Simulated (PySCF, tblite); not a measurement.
Isomers of C5H11NOSi2. All values are computed: GFN2-xTB (tblite) harmonic vibrations without scaling, gas phase. Against measured fundamentals such values can be off by several per cent, at times by over 20. Modes of hydrogen on silicon can be 10 to 20 % off. One conformer each.

Electronic energies: PBE0/pcSseg-1 single points on the GFN2-xTB geometries (PySCF, gas phase).

```json
{"SMILES": "CO[C@@H]1C[C@@H](C#N)[SiH2][SiH2]1", "electronic energy, lowest = 0 (kJ/mol)": "349.4"}
{"SMILES": "CC#C[Si@H](N)C(=O)C[SiH3]", "electronic energy, lowest = 0 (kJ/mol)": "339.2"}
{"SMILES": "C/C=C\\[Si@@H]1N[SiH2]CC1=O", "electronic energy, lowest = 0 (kJ/mol)": "172.3"}
{"SMILES": "[SiH3]C[SiH2]Cc1ncco1", "electronic energy, lowest = 0 (kJ/mol)": "260.0"}
{"SMILES": "CC[Si@@H]1CC[Si@H](C#N)O1", "electronic energy, lowest = 0 (kJ/mol)": "0.0"}
{"SMILES": "CC#C[Si@@]1(O)CC[SiH2]N1", "electronic energy, lowest = 0 (kJ/mol)": "66.2"}
```

Question: How do GFN2-xTB zero-point energies change the relative energies?

Answer: 
```csv
SMILES,ZPE (kJ/mol),of it from modes above 1550 cm⁻¹,electronic (kJ/mol),"with ZPE, lowest = 0 (kJ/mol)",lowest mode (cm⁻¹),rings
CC[Si@@H]1CC[Si@H](C#N)O1,395.5,203.0,0.0,0.0,31,1
CC#C[Si@@]1(O)CC[SiH2]N1,388.3,208.3,66.2,59.0,21,1
C/C=C\[Si@@H]1N[SiH2]CC1=O,383.2,207.3,172.3,160.0,35,1
[SiH3]C[SiH2]Cc1ncco1,372.0,186.3,260.0,236.5,12i,1
CC#C[Si@H](N)C(=O)C[SiH3],367.7,209.1,339.2,311.4,20,0
CO[C@@H]1C[C@@H](C#N)[SiH2][SiH2]1,379.4,190.4,349.4,333.3,40,1
```

The zero-point energies span 27.8 kJ/mol, from `CC#C[Si@H](N)C(=O)C[SiH3]` to `CC[Si@@H]1CC[Si@H](C#N)O1`. Slightly imaginary modes are left out of the zero-point energy: `[SiH3]C[SiH2]Cc1ncco1` 11.7i cm⁻¹. The order is unchanged.

Question: And how do the electronic energies of GFN2-xTB itself compare?

Answer: `CC[Si@@H]1CC[Si@H](C#N)O1` 0.0; `CC#C[Si@@]1(O)CC[SiH2]N1` 38.4; `C/C=C\[Si@@H]1N[SiH2]CC1=O` 121.2; `[SiH3]C[SiH2]Cc1ncco1` 100.7; `CC#C[Si@H](N)C(=O)C[SiH3]` 273.2; `CO[C@@H]1C[C@@H](C#N)[SiH2][SiH2]1` 243.6 kJ/mol, lowest = 0. Against the energies above, taken from the same isomer `CC[Si@@H]1CC[Si@H](C#N)O1`, the largest difference is 159.3 kJ/mol.

Question: What do entropy and thermal enthalpy add at 298.15 K and 1 bar (rigid rotor, harmonic oscillator, one conformer each)?

Answer: 
```json
{"SMILES": "CC[Si@@H]1CC[Si@H](C#N)O1", "point group": "C1", "symmetry number": "1", "S (J/(mol K))": "457.6", "H − H(0) (kJ/mol)": "34.01", "ZPE + H − H(0) − TS (kJ/mol)": "293.1"}
{"SMILES": "C/C=C\\[Si@@H]1N[SiH2]CC1=O", "point group": "C1", "symmetry number": "1", "S (J/(mol K))": "454.1", "H − H(0) (kJ/mol)": "34.04", "ZPE + H − H(0) − TS (kJ/mol)": "281.8"}
{"SMILES": "CO[C@@H]1C[C@@H](C#N)[SiH2][SiH2]1", "point group": "C1", "symmetry number": "1", "S (J/(mol K))": "445.1", "H − H(0) (kJ/mol)": "33.41", "ZPE + H − H(0) − TS (kJ/mol)": "280.1"}
```

Not tabulated: `CC#C[Si@@]1(O)CC[SiH2]N1` (lowest mode only 21 cm⁻¹); `[SiH3]C[SiH2]Cc1ncco1` (lowest mode only 12i cm⁻¹); `CC#C[Si@H](N)C(=O)C[SiH3]` (lowest mode only 20 cm⁻¹).

Wall times with 20 atoms in the input: PBE0/pcSseg-1 NMR shielding in PySCF (6 runs), 26 s to 1.8 min each. They ran on one thread of various AMD EPYC, Arm Neoverse and Intel Xeon processors. The times give a sense of scale. The hosts were shared with other jobs.
